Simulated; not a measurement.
Results of a calculation; reference values are marked as such.
Question: Coherent X-ray form factor from a spherical all-electron density. Level of theory: non-relativistic Kohn-Sham, TPSS, spin-polarised, spherical densities, point nucleus; meta-GGA in the generalised Kohn-Sham scheme (a radial shooting solver on a logarithmic mesh with Libxc functionals).

sin(theta)/lambda (1/angstrom),f0 (electrons)
0.05,56.938
0.1,56.752
0.15,56.444
0.2,56.016
0.25,55.474
0.3,54.820
0.4,53.206
0.5,51.229
0.6,48.954
0.8,43.803
1,38.329
1.25,31.791
1.5,26.200
2,18.621

The species is in the configuration that NIST lists as its ground one. Which atom or ion scatters so?

Answer: The fermium ion Fm43+, [Kr] 4d10 4f11. Extrapolating in s^2 from the first two rows gives f0(0) = 57.0, near the electron count 57; among species with that count, the fall with angle is slower the higher Z, and the table is that of Z = 100; from so few rows the species is fixed only to a neighbour or two.

Cost: the calculation behind this took 0.18 s on one thread (processor not recorded).
